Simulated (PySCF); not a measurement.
**Excited states of At⁵⁺ (astatine, charge +5)**

Ground state [Xe] 4f14 5d10 6s2, ¹S. All numbers are calculated (PySCF 2.14, scalar relativity through the core potential, in def2-TZVP with the def2 core potential (60 electrons)). Vertical excitation energies in eV without spin-orbit coupling; excited terms of each kind are numbered among those the solver found. Frozen: 5s2 5p6.

| term | leading excitation | EOM-EE-CCSD |
| --- | --- | --- |
| 1 3P° | 6s → p | 14.898 |
| 1 1P° | 6s → p | 18.628 |
| 1 3D | 6s → d | 34.163 |
| 1 3S | 6s → s | 36.878 |
| 1 1D | 6s → d | 37.137 |
| 1 3F° | 6s → f | 37.647 |
| 1 1S | 6s → s | 38.052 |
| 1 1F° | 6s → f | 38.715 |
| 2 3P° | 6s → p | 43.266 |
| 2 1P° | 6s → p | 43.342 |
| 2 3D | 6s → d | 59.530 |

Doubly excited terms such as np² are absent. The solver can miss terms.

Cost: the PySCF run behind this took 26 s on one thread of Arm Neoverse V2. The host was shared with other jobs.
